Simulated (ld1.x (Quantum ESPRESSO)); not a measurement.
# Reading a pseudo-wave (francium (Fr))

Columns: radius, all-electron u(r) and pseudo u(r) of the 6p shell (level -12.34 eV) of francium in the configuration [Xe] 4f14 5d10 6s2 6p6 6d0 7s1 7p0; LDA (PZ), scalar-relativistic, TM scheme, ld1.x (Quantum ESPRESSO) 7.5.

| r (bohr) | all-electron | pseudo |
| --- | --- | --- |
| 0.210 | 0.1050 | 0.0193 |
| 0.420 | 0.0209 | 0.0755 |
| 0.630 | -0.3773 | 0.1633 |
| 0.840 | -0.2652 | 0.2741 |
| 1.050 | 0.0718 | 0.3968 |
| 1.260 | 0.3909 | 0.5180 |
| 1.470 | 0.6110 | 0.6234 |
| 1.680 | 0.7299 | 0.7002 |
| 1.890 | 0.7706 | 0.7396 |
| 2.100 | 0.7584 | 0.7399 |
| 2.310 | 0.7139 | 0.7067 |
| 2.520 | 0.6522 | 0.6505 |
| 2.730 | 0.5832 | 0.5830 |
| 2.940 | 0.5134 | 0.5134 |
| 3.150 | 0.4467 | 0.4467 |
| 3.360 | 0.3852 | 0.3852 |
| 3.570 | 0.3298 | 0.3298 |
| 3.780 | 0.2808 | 0.2808 |
| 3.990 | 0.2380 | 0.2380 |
| 4.200 | 0.2011 | 0.2011 |
| 4.410 | 0.1694 | 0.1694 |
| 4.620 | 0.1424 | 0.1424 |
| 4.830 | 0.1194 | 0.1194 |
| 5.040 | 0.0999 | 0.0999 |
| 5.250 | 0.0835 | 0.0835 |
| 5.460 | 0.0697 | 0.0697 |

(1) How many radial nodes do the two functions have?

(2) At about which radius was the pseudo-wave matched?

(3) Where does each function peak?

(4) Is the pseudo-wave norm-conserving?

Results:

(1) The all-electron 6p function has n − l − 1 = 4 (the table is too coarse to show those close to the nucleus); the pseudo-wave has 0, since the states of the same l below it are removed with the core.

(2) 3.05 bohr. The columns agree to 0.0005 from 2.73 bohr on; several derivatives are matched, so the curves merge somewhat inside the radius.

(3) Outermost all-electron maximum near 1.89 bohr, pseudo maximum near 2.10 bohr (to the table’s step).

(4) Yes: the TM scheme keeps the norm inside the radius equal to the all-electron one, which fixes the energy derivative of the logarithmic derivative at the level.

The calculation behind this took 3.9 s of wall time on one thread (processor not recorded).
